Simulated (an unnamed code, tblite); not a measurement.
Forces on CoCp(1,2-C2B9H11) (C₇H₁₆B₉Co) at its r2SCAN-D4/def2-SVP geometry. The state is a singlet with charge 0.

The xTB rows come from tblite. Single mean-field runs in def2-TZVP are fitted with def2-universal-jkfit. The restricted singlet is unstable towards broken spin symmetry in Hartree–Fock (as tested in another run); at PBE-D4/def2-TZVP this wasn't settled. Another isomer (singlet) lies 0.67 eV lower at PBE0-D4/def2-TZVP; other spin states weren't run for this one.

GFN1-xTB (tblite), largest force 1.45 eV/Å:

```xyz
33
positions Å, forces eV/Å
B    -0.090   -0.915   -1.251    0.410   -0.315   -0.371
B    -2.724   -0.417   -0.160   -1.416   -0.288    0.012
B    -1.547   -1.694   -0.563   -0.405   -1.265   -0.298
B    -1.745   -1.175    1.115   -0.521   -0.751    0.869
B    -1.983    1.156   -0.557   -0.759    1.118   -0.300
B    -1.994    0.575    1.129   -0.752    0.499    1.018
B    -0.363    0.872   -1.266    0.375    0.462   -0.521
B    -0.542    1.380    0.460    0.244    0.528    0.257
B    -1.704   -0.263   -1.615   -0.501   -0.191   -1.276
C     2.489    1.565   -0.236   -0.052   -0.413    0.107
C     2.713    0.428   -1.077   -0.133   -0.004    0.409
C     2.912   -0.709   -0.233   -0.171    0.311    0.121
C     2.812   -0.278    1.124   -0.115    0.173   -0.265
C     2.550    1.126    1.123   -0.063   -0.237   -0.284
C    -0.452   -0.079    1.359    0.291   -0.460    0.063
C    -0.200   -1.363    0.402    0.174    0.130    0.504
Co    1.066    0.153    0.076    0.953    0.208   -0.027
H     2.253    2.574   -0.575    0.300   -0.211    0.095
H     2.677    0.420   -2.166    0.251    0.041    0.281
H     3.052   -1.735   -0.574    0.184    0.310    0.116
H     2.875   -0.917    2.006    0.182    0.220   -0.249
H     2.367    1.748    1.999    0.274   -0.144   -0.219
H    -0.068   -0.125    2.381    0.041   -0.002   -0.276
H     0.562   -1.582   -2.011   -0.139    0.198    0.254
H    -3.907   -0.617   -0.204    0.434    0.107   -0.028
H    -1.782   -2.838   -0.838    0.142    0.403    0.066
H    -2.040   -1.905    2.016    0.182    0.254   -0.292
H    -2.651    2.099   -0.889    0.296   -0.349    0.091
H     0.343   -2.212    0.825   -0.012    0.269   -0.074
H    -2.551    1.064    2.072    0.247   -0.130   -0.330
H     0.066    1.599   -2.126   -0.115   -0.227    0.274
H    -0.227    2.421    0.974   -0.036   -0.322   -0.134
H    -2.167   -0.356   -2.721    0.212    0.077    0.408
```

GFN2-xTB (tblite), largest force 0.72 eV/Å:

```
B -0.054 -0.104 0.073
B -0.488 -0.139 0.057
B -0.125 -0.303 -0.017
B -0.160 -0.137 0.141
B -0.228 0.365 -0.042
B -0.196 0.062 0.255
B -0.021 0.133 -0.184
B -0.064 -0.055 0.109
B -0.135 -0.110 -0.396
C -0.118 -0.410 0.104
C -0.195 -0.020 0.393
C -0.166 0.338 0.193
C -0.013 0.233 -0.321
C -0.039 -0.310 -0.286
C -0.007 -0.306 -0.328
C -0.143 0.383 0.186
Co -0.671 0.059 -0.256
H 0.413 -0.337 0.150
H 0.336 0.052 0.436
H 0.240 0.429 0.155
H 0.244 0.279 -0.313
H 0.364 -0.198 -0.307
H 0.061 0.009 -0.197
H -0.249 0.324 0.378
H 0.506 0.132 -0.043
H 0.144 0.489 0.081
H 0.161 0.298 -0.357
H 0.334 -0.425 0.105
H 0.024 0.197 -0.057
H 0.273 -0.165 -0.406
H -0.175 -0.361 0.437
H -0.087 -0.498 -0.235
H 0.232 0.093 0.491
```

PBE-D4/def2-TZVP (unnamed code), largest force 0.24 eV/Å:

```
B 0.019 -0.087 -0.149
B -0.046 0.002 -0.015
B -0.062 -0.053 -0.017
B -0.116 -0.052 0.039
B -0.041 0.050 0.002
B -0.074 0.014 0.033
B -0.032 0.090 -0.128
B -0.031 0.167 0.039
B -0.026 -0.025 -0.054
C -0.023 0.219 -0.068
C 0.020 0.000 -0.230
C 0.065 -0.184 -0.055
C 0.050 -0.085 0.128
C 0.007 0.115 0.168
C -0.009 0.068 0.228
C 0.049 -0.232 0.005
Co 0.095 -0.060 0.105
H 0.033 -0.121 0.042
H 0.009 0.001 0.132
H -0.015 0.121 0.043
H -0.006 0.074 -0.101
H 0.023 -0.076 -0.102
H -0.052 0.006 -0.131
H -0.120 0.091 0.092
H 0.174 0.024 0.013
H 0.039 0.163 0.034
H 0.043 0.102 -0.126
H 0.102 -0.143 0.049
H -0.072 0.108 -0.055
H 0.084 -0.064 -0.135
H -0.082 -0.110 0.126
H -0.075 -0.139 -0.080
H 0.071 0.016 0.167
```

Wall time with 33 atoms in the input: PBE-D4/def2-TZVP single point in the unnamed code, 9 s on one NVIDIA H100 GPU, with 2 threads of AMD EPYC 7R13. The time covers all that its run computed. The hosts and some GPUs were shared with other jobs. The unnamed code was a development build.
